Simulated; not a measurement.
The gradient vanishes at this geometry of TiO2.

```xyz
3

Ti     0.0000     0.0000     0.0000
O      0.0000     0.0000     1.7173
O      0.0000     0.0000    -1.7173
```
Charge 0, spin multiplicity 1.

### Question
A frequency calculation with PBE-D3(BJ)/def2-TZVP, restricted as run follows. What does it show?

### Answer
Saddle of order 2, 443i, 443i cm⁻¹. Modes (cm⁻¹): 443i, 443i, 860, 892. The lowest imaginary mode moves mainly O2, O3, Ti1. Stepping along it and relaxing lowers the energy by 199.6 kJ/mol: the bonds are kept, in a shape that is bent, 111° (that point against this one: O–Ti 1.65 against 1.72 Å; sorted bond angles differing by up to 69°), and the point group is then C2v (minimum). The finite-difference Hessian keeps the D3 coordination weights fixed.
